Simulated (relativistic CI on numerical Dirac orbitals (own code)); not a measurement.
## Calculated levels, Bk2+

Calculated at this level of theory: Dirac-Coulomb-Breit CI, KLI orbitals optimised for each configuration, a model potential for QED, valence Slater integrals scaled by 0.7 (own radial code, finite nucleus).

CI space (outside the closed core [Rn]): 5f⁹.

The lowest level is 5f⁹ ⁶H°15/2, with 66 % of that term; Hund's rules for 5f⁹ give ⁶H° with J = 15/2, in agreement.

| No. | Configuration | Term | J | E (cm⁻¹) | % | Next component (%) | Lifetime (s) | jj configuration (%) |
| --- | --- | --- | --- | --- | --- | --- | --- | --- |
| 1 | 5f⁹ | ⁶H° | 15/2 | 0.0 | 66 | 26 ⁴I° |  | 5f7/2^3 (66) |
| 2 | 5f⁹ | ⁴F° | 9/2 | 5534.2 | 41 | 25 ⁶F° |  | 5f7/2^3 (75) |
| 3 | 5f⁹ | ⁶F° | 11/2 | 5836.2 | 37 | 32 ⁴G° | 2.75e+03 | 5f7/2^3 (60) |
| 4 | 5f⁹ | ⁶H° | 13/2 | 6721.8 | 81 | 15 ⁴I° | 7.55e-02 | 5f5/2^5 5f7/2^4 (75) |
| 5 | 5f⁹ | ⁶F° | 11/2 | 9864.4 | 40 | 38 ⁶H° | 3.02e-01 | 5f5/2^5 5f7/2^4 (66) |
| 6 | 5f⁹ | ⁴D° | 3/2 | 9995.2 | 32 | 21 ⁶F° |  | 5f7/2^3 (79) |
| 7 | 5f⁹ | ⁶H° | 9/2 | 10849.2 | 45 | 24 ⁶F° | 1.34e-01 | 5f5/2^5 5f7/2^4 (70) |
| 8 | 5f⁹ | ⁶F° | 7/2 | 11336.4 | 53 | 26 ⁴F° | 1.09e-01 | 5f5/2^5 5f7/2^4 (76) |
| 9 | 5f⁹ | ⁶H° | 7/2 | 11987.0 | 44 | 26 ⁴G° | 1.06e+00 | 5f5/2^5 5f7/2^4 (37) |
| 10 | 5f⁹ | ²K° | 15/2 | 12091.5 | 25 | 21 ⁶H° | 4.41e-02 | 5f5/2^5 5f7/2^4 (58) |
| 11 | 5f⁹ | ⁶H° | 5/2 | 12713.3 | 29 | 21 ⁴G° | 3.75e+00 | 5f5/2^5 5f7/2^4 (34) |
| 12 | 5f⁹ | ⁶F° | 5/2 | 13842.8 | 46 | 18 ⁴D° | 4.54e-01 | 5f5/2^5 5f7/2^4 (64) |
| 13 | 5f⁹ | ⁶F° | 1/2 | 14096.1 | 50 | 41 ⁴D° | 2.05e-01 | 5f5/2^5 5f7/2^4 (79) |
| 14 | 5f⁹ | ⁴K° | 17/2 | 15884.5 | 46 | 25 ⁴L° | 2.55e-01 | 5f5/2^5 5f7/2^4 (98) |
| 15 | 5f⁹ | ⁴M° | 21/2 | 16559.1 | 74 | 23 ²N° |  | 5f5/2^5 5f7/2^4 (88) |
| 16 | 5f⁹ | ⁴L° | 19/2 | 17013.8 | 52 | 28 ⁴M° | 5.40e+01 | 5f5/2^5 5f7/2^4 (91) |
| 17 | 5f⁹ | ⁴P° | 5/2 | 18123.2 | 37 | 26 ⁶P° | 1.31e-01 | 5f5/2^5 5f7/2^4 (47) |
| 18 | 5f⁹ | ⁶H° | 11/2 | 18253.5 | 37 | 35 ⁴G° | 1.92e-02 | 5f5/2^4 5f7/2^5 (62) |
| 19 | 5f⁹ | ⁴I° | 13/2 | 18270.4 | 30 | 24 ⁴K° | 4.85e-02 | 5f5/2^5 5f7/2^4 (76) |
| 20 | 5f⁹ | ⁶F° | 9/2 | 18307.5 | 34 | 31 ⁶H° | 3.08e-02 | 5f5/2^4 5f7/2^5 (58) |
| 21 | 5f⁹ | ⁶F° | 3/2 | 19248.4 | 41 | 26 ⁴P° | 6.81e-02 | 5f5/2^5 5f7/2^4 (42) |
| 22 | 5f⁹ | ⁴D° | 7/2 | 19633.1 | 35 | 22 ⁶P° | 5.64e-02 | 5f5/2^5 5f7/2^4 (42) |
| 23 | 5f⁹ | ⁴I° | 11/2 | 19807.5 | 31 | 18 ⁴G° | 5.58e-02 | 5f5/2^5 5f7/2^4 (63) |
| 24 | 5f⁹ | ⁴F° | 9/2 | 20899.1 | 30 | 19 ²H° | 3.98e-02 | 5f5/2^5 5f7/2^4 (62) |
| 25 | 5f⁹ | ⁴K° | 15/2 | 21534.8 | 25 | 21 ²L° | 1.06e-01 | 5f5/2^5 5f7/2^4 (64) |
| 26 | 5f⁹ | ⁴I° | 9/2 | 22217.0 | 33 | 24 ²H° |  | 5f5/2^5 5f7/2^4 (72) |
| 27 | 5f⁹ | ⁴I° | 15/2 | 22840.4 | 32 | 17 ⁴L° |  | 5f5/2^4 5f7/2^5 (72) |
| 28 | 5f⁹ | ⁴F° | 3/2 | 22916.0 | 37 | 26 ²D° |  | 5f5/2^5 5f7/2^4 (62) |
| 29 | 5f⁹ | ⁴G° | 7/2 | 23156.0 | 34 | 17 ⁴H° |  | 5f5/2^5 5f7/2^4 (68) |
| 30 | 5f⁹ | ⁴F° | 5/2 | 23472.9 | 32 | 26 ⁴D° |  | 5f5/2^4 5f7/2^5 (56) |
| 31 | 5f⁹ | ²F° | 7/2 | 24109.4 | 42 | 25 ⁶F° |  | 5f5/2^4 5f7/2^5 (57) |
| 32 | 5f⁹ | ⁴H° | 11/2 | 24133.9 | 41 | 24 ⁴G° |  | 5f5/2^5 5f7/2^4 (53) |
| 33 | 5f⁹ | ²F° | 5/2 | 24336.6 | 29 | 20 ⁴G° |  | 5f5/2^5 5f7/2^4 (65) |
| 34 | 5f⁹ | ⁴H° | 13/2 | 24346.9 | 36 | 20 ²I° |  | 5f5/2^4 5f7/2^5 (47) |
| 35 | 5f⁹ | ⁴M° | 17/2 | 24440.0 | 57 | 34 ⁴K° |  | 5f5/2^4 5f7/2^5 (89) |
| 36 | 5f⁹ | ⁴F° | 3/2 | 25052.7 | 30 | 28 ²D° |  | 5f5/2^5 5f7/2^4 (65) |
| 37 | 5f⁹ | ⁴M° | 19/2 | 25248.0 | 65 | 23 ⁴L° |  | 5f5/2^4 5f7/2^5 (92) |
| 38 | 5f⁹ | ⁴P° | 1/2 | 25880.8 | 59 | 26 ⁶F° |  | 5f5/2^4 5f7/2^5 (66) |
| 39 | 5f⁹ | ⁴L° | 17/2 | 26006.9 | 51 | 27 ²L° |  | 5f5/2^4 5f7/2^5 (63) |
| 40 | 5f⁹ | ⁶P° | 5/2 | 26215.5 | 30 | 17 ⁴F° |  | 5f5/2^4 5f7/2^5 (50) |
| 41 | 5f⁹ | ⁶P° | 7/2 | 26256.2 | 48 | 17 ⁴F° |  | 5f5/2^4 5f7/2^5 (55) |
| 42 | 5f⁹ | ⁴K° | 13/2 | 26366.9 | 32 | 23 ²I° |  | 5f5/2^5 5f7/2^4 (57) |
| 43 | 5f⁹ | ⁴G° | 11/2 | 26663.0 | 31 | 23 ⁴I° |  | 5f5/2^4 5f7/2^5 (59) |
| 44 | 5f⁹ | ⁴G° | 9/2 | 27678.6 | 27 | 24 ⁴H° |  | 5f5/2^5 5f7/2^4 (45) |
| 45 | 5f⁹ | ⁴L° | 13/2 | 27912.0 | 45 | 26 ⁴I° |  | 5f5/2^4 5f7/2^5 (63) |

Energies count from the lowest computed level; ° marks odd parity; lifetimes are radiative, by E1, M1, E2, M2 decay to levels of this space only; some are left blank where a channel outside the calculation adds to the decay or the decay crosses a small, uncertain gap. Filled j subshells are mostly left out of the jj labels.

The mean weight of the leading LS term, summed over parents, in these 45 levels is 41 %, and that of the leading jj configuration (from the same eigenvectors) 64 %, so jj coupling describes them better and the LS labels are nominal.

One configuration and one scale for all Slater integrals: terms of lower spin can come out thousands of cm⁻¹ low, and their order can be wrong.

LS names give the leading component of a level, which can be under half, so a name can repeat, a term be missing and a line seem to break the LS rules.

Timing: the run behind this took 0.53 s of wall time on one thread (processor not recorded).
